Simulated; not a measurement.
Consider the ligand exchange at a B–O bond: `COBO[SiH3]` + NH₃ → `NBO[SiH3]` + CH₃OH.

Isolated molecules relaxed with PBE0-D4/def2-TZVP; ΔE leaves out vibrations. CCSD(T)/CBS adds triple-zeta CCSD(T) − MP2 to the extrapolated MP2 energy (def2 sets, frozen cores). This one scheme is used for every species. DFT in def2-TZVPP. HSE06 is defined as in plane-wave codes. One conformer a species, not always the lowest.

```tsv
level	ΔE (kJ/mol)
LDA (SPW92)	19.8
r2SCAN-D4	24.1
r2SCAN0-D4	22.9
B2PLYP	23.4
r2SCAN0	22.1
HSE06	18.4
SCS-MP2/def2-QZVPP	24.9
MP2/CBS(def2)	24.4
```

(1) What does CCSD(T)/CBS give? (Best estimate.)

(2) What do rigid-rotor, harmonic-oscillator terms from PBE0-D4/def2-TZVP frequencies (298.15 K, 1 bar) make of the CCSD(T)/CBS value? (Estimate.)

Largest T1 diagnostic among the species: 0.013.

Answers

(1) The calculation gave: +25.4 kJ/mol. The listed levels differ from it by -5.6, -1.3, -2.5, -2.0, -3.3, -7.0, -0.5, -1.0 kJ/mol.

(2) Computed: ΔZPE = +2.3 kJ/mol, ΔH = +25.9 kJ/mol, ΔS = 17 J/(mol·K), ΔG = +20.8 kJ/mol.

At CCSD(T), def2-SVP lies +3.5 kJ/mol from the extrapolated value and def2-TZVPP +0.8 kJ/mol. The D4 term adds +3.2 kJ/mol with B3LYP and +1.9 kJ/mol with PBE0; it sums over pairs of atoms, weighted by their polarisabilities, and B3LYP, whose exchange is more repulsive, gets the larger term.

CCSD(T)/CBS has its own doubt, a few kJ/mol and more with outer-core shells, so smaller differences from it don't rank the levels.

B3LYP here is the variant with VWN-RPA as its local correlation; programs differ in this.

Wall-clock times of runs on species here (4 to 12 atoms): PBE0-D4/def2-TZVPP single point (4 runs), 0.46 to 2.3 s each on 2 to 4 threads; r2SCAN-D4/def2-TZVPP single point (4 runs), 1.4 to 3.7 s each on 2 to 4 threads; PBE0-D4/def2-TZVP relaxation (4 runs), 2.4 to 36 s each on 2 to 4 threads; CCSD(T)/def2-QZVPP single point (2 runs), 10 to 87 s each on 2 threads. They ran on AMD EPYC 7R13 or AMD EPYC 9R45 (where recorded). Some hosts were shared, and the program was a development build.
